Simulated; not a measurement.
The numbers below are computed, except where a source is named.
The berkelium ion Bk+ inside a hard spherical wall (all orbitals vanish at R), configuration held at [Rn] 5f9 7s1 and not refilled when levels cross. Code: a radial shooting solver on a logarithmic mesh with Libxc functionals. Model: scalar-relativistic Kohn-Sham, PBE, spin-polarised, spherical densities, point nucleus; open shells are filled with parallel spins first (spin-orbit coupling, left out, can overturn this in heavy ions). Eigenvalues in eV for spin up, with the zero of energy where the potential of the charges vanishes at infinity; a dash marks a level that is unbound or too diffuse for the functional's potential to be trusted. A positive occupied level is held by the wall or, in an anion where self-interaction has pushed it up, behind a barrier. The pressure on the wall is -dE/dV.

R (bohr)  E (hartree)  kinetic (hartree)    e(6s)    e(6p)    e(5f)   e(7s)  e(6d, empty)  e(7p, empty)  pressure (GPa)
free      -32077.3481          38747.465  -62.071  -31.086  -11.183  -9.666        -7.017        -5.386               0
15        -32077.3481          38747.465  -62.071  -31.086  -11.183  -9.666        -7.017        -5.386        < 0.0001
12        -32077.3481          38747.465  -62.070  -31.085  -11.182  -9.665        -7.016        -5.370        0.000261
10        -32077.3479          38747.468  -62.058  -31.073  -11.170  -9.654        -7.002        -5.280         0.00615
7         -32077.3387          38747.547  -61.785  -30.813  -10.902  -9.269        -6.676        -3.997           0.549
6         -32077.3165          38747.690  -61.397  -30.452  -10.515  -8.521        -6.154        -2.196            2.47
4         -32076.9272          38749.730  -58.093  -27.422   -7.003   0.827        -0.894        14.350            91.6
3.5       -32076.4218          38752.275  -55.231  -24.584   -3.774  10.087         3.950        28.318             296
3         -32075.0933          38758.624  -49.566  -18.375    2.794  29.730        14.007        55.424            1110
2.5       -32071.1757          38775.779  -37.227   -3.285   16.785  74.711        37.034        112.60            4950

Cost: 10 timed runs behind this took 0.37 to 0.44 s of wall time each (median 0.4 s), on one thread (processor not recorded).
